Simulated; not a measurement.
The numbers below are computed, except where a source is named.
Xe4+, 50 electrons, occupied as [Kr] 4d10 5s2 5p2.

Code: a radial shooting solver on a logarithmic mesh with Libxc functionals. Model: scalar-relativistic Kohn-Sham, TASK exchange with Perdew-Wang LDA correlation, spin-unpolarised, spherical densities, finite nucleus; meta-GGA in the generalised Kohn-Sham scheme; Fermi nuclear charge, rms radius 4.7859 fm.

Energy parts (eV):
| part | energy |
|---|---|
| total | -202522.248 |
| kinetic | 212942.699 |
| electron-nucleus | -487830.873 |
| Hartree | 77372.556 |
| exchange-correlation | -5006.630 |

Orbitals (lengths in bohr, moments of r in powers of bohr):
| orbital | occ. | eigenvalue (eV) | <r^4> |
|---|---|---|---|
| 1s | 2 | -34482.27 | 2.445e-06 |
| 2s | 2 | -5430.521 | 0.0004145 |
| 2p | 6 | -4876.525 | 0.0003003 |
| 3s | 2 | -1156.662 | 0.01755 |
| 3p | 6 | -976.9086 | 0.01840 |
| 3d | 10 | -709.6485 | 0.01589 |
| 4s | 2 | -250.7012 | 0.5022 |
| 4p | 6 | -193.1333 | 0.6793 |
| 4d | 10 | -108.2880 | 1.313 |
| 5s | 2 | -63.2428 | 15.62 |
| 5p | 2 | -47.9869 | 24.56 |

The highest occupied level is 5p at -47.987 eV. Summed over all electrons, <r^2> = 30.76 bohr^2, which gives a Langevin (diamagnetic) susceptibility term of -24.4 x 10^-6 cm^3/mol. For comparison, the ionisation energy in NIST's Atomic Spectra Database is 54.1 eV (semi-empirical). In exact Kohn-Sham theory the highest level is minus the ionisation energy, but local and semilocal functionals leave it too shallow, through self-interaction and a potential that decays too fast; potentials with the right tail come closer. The electron density at the nucleus is 2.812e+05 e/bohr^3 (large components only).

Beside tabulated values, note that spin-unpolarised runs miss the spin-polarisation part of the exchange energy of open shells.

Empty levels of this run are not shown, since the potential may be unsettled where no density lies.

Run time: the calculation behind this took 0.18 s of wall time on one thread of Arm Neoverse N1. The host was shared with other jobs.
